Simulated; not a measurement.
Reactions of C2H6Cl2Sn (`[CH3][Sn]([CH3])([Cl])[Cl]`).

Calculated with an electronic-structure code (gas phase, PBE0-D4/def2-TZVP geometries, no zero-point term in ΔE). CCSD(T)/CBS is the MP2 limit (def2-TZVPP, def2-QZVPP) plus CCSD(T) − MP2 in def2-TZVPP, frozen cores. This one scheme is used for every species, atoms too. Functionals use def2-TZVPP. Open shells (•) are unrestricted, without spin–orbit coupling. Spin–orbit coupling would lower the free atoms: a little for C, Cl; strongly for Sn. Elements past krypton have def2 core potentials. For Sn outer-core shells are correlated without core-valence functions, so the limit isn't a true one: a few kJ/mol of doubt a bond, and 10 to 20 or more in all where bonds break to atoms. One conformer a species, not always the lowest.

```csv
reaction,ωB97X-V (kcal/mol),CCSD(T)/CBS(def2) (kcal/mol)
`[CH3][Sn]([CH3])([Cl])[Cl]` + `CCO` → `CC[O][Sn]([CH3])([Cl])[Cl]` + CH₄,-10.2,-10.2
`[CH3][Sn]([CH3])([Cl])[Cl]` + H–F → `[CH3][Sn]([CH3])([F])[Cl]` + HCl,6.6,8.6
`[CH3][Sn]([CH3])([Cl])[Cl]` → `CCl` + `[CH3][Sn][Cl]`,45.6,46.2
`[CH3][Sn]([CH3])([Cl])[Cl]` → 2 C• + 2 Cl• + 6 H• + Sn•,903.1,905.4
`[CH3][Sn]([CH3])([Cl])[Cl]` + HCl → `[CH3][Sn]([Cl])([Cl])[Cl]` + CH₄,-23.9,-22.9
`[CH3][Sn]([CH3])([Cl])[Cl]` → `[Cl][Sn][Cl]` + `CC`,1.7,2.5
`[CH3][Sn]([CH3])([Cl])[Cl]` → Cl₂ + `[CH3][Sn][CH3]`,111.8,111.0
`[CH3][Sn]([CH3])([Cl])[Cl]` + CH₄ → `[CH3][Sn]([CH3])([CH3])[Cl]` + HCl,29.3,28.2
`[CH3][Sn]([CH3])([Cl])[Cl]` + H₂O → `[CH3][Sn]([OH])([Cl])[Cl]` + CH₄,-10.0,-8.2
`[CH3][Sn]([CH3])([Cl])[Cl]` + `CC(C)(C)N` → `CC(C)(C)[NH][Sn]([CH3])([CH3])[Cl]` + HCl,22.8,20.8
```

Largest T1 diagnostic: 0.014, for `[Cl][Sn][Cl]`.

Wall-clock times of runs on species here (2 to 25 atoms): PBE0-D4/def2-TZVPP single point (19 runs), 0.15 to 14 s each on 2 to 6 threads, plus one NVIDIA H100 GPU for 4 of the runs; PBE0-D4/def2-TZVP vibrational analysis (17 runs), 0.8 s to 5.1 min each on 2 to 4 threads, plus one NVIDIA H100 GPU for 3 of the runs. They ran on various AMD EPYC, Arm Neoverse and Intel Xeon processors (where recorded). Some hosts and some GPUs were shared with other jobs. The program was a development build.
